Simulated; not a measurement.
All-electron atom: Rg in [Rn] 5f14 6d10 7s1 (a chosen configuration; the ground configuration is not known). Calculated with a radial shooting solver on a logarithmic mesh with Libxc functionals: scalar-relativistic Kohn-Sham, PBEsol, spin-polarised, spherical densities, point nucleus; open shells are filled with parallel spins first (spin-orbit coupling, left out, can overturn this in heavy ions).

Local quantities along the radius. ELF = 1/(1 + alpha^2) is the electron localisation function; alpha = (tau - tau_W)/tau_unif compares the Pauli kinetic energy density with that of the uniform gas (summed over spins). tau is taken from the large components.

```
   r/bohr * ELF (the largest magnitude, 0.999, reaches the edge; | marks zero)
 0.001338 |                                                      *
 0.001829 |                                                      *
 0.002498 |                                                      *
 0.003413 |                                                      *
 0.004662 |                                                     *
  0.00637 |                                                 *
 0.008702 |                                    *
  0.01189 |                   *
  0.01624 |                    *
  0.02219 |                                  *
  0.03031 |                                         *
  0.04141 |                               *
  0.05657 |                  *
  0.07729 |                               *
   0.1056 |                                    *
   0.1442 |                  *
   0.1971 |                               *
   0.2692 |                                   *
   0.3678 |               *
   0.5025 |                                 *
   0.6865 |                             *
   0.9378 |                       *
    1.281 |                             *
     1.75 |                          *
    2.391 |                    *
    3.267 |           *
    4.463 |  *
    6.097 *
    8.329 *
```

On this mesh the ELF has minima near r = 0.014, 0.057, 0.14, 0.37, 0.94 bohr, which separate the shells, and maxima near 0.030 (0.76), 0.091 (0.69), 0.23 (0.70), 0.59 (0.64), 1.3 (0.55).

Cost: the run behind this took 0.4 s on one thread (processor not recorded).
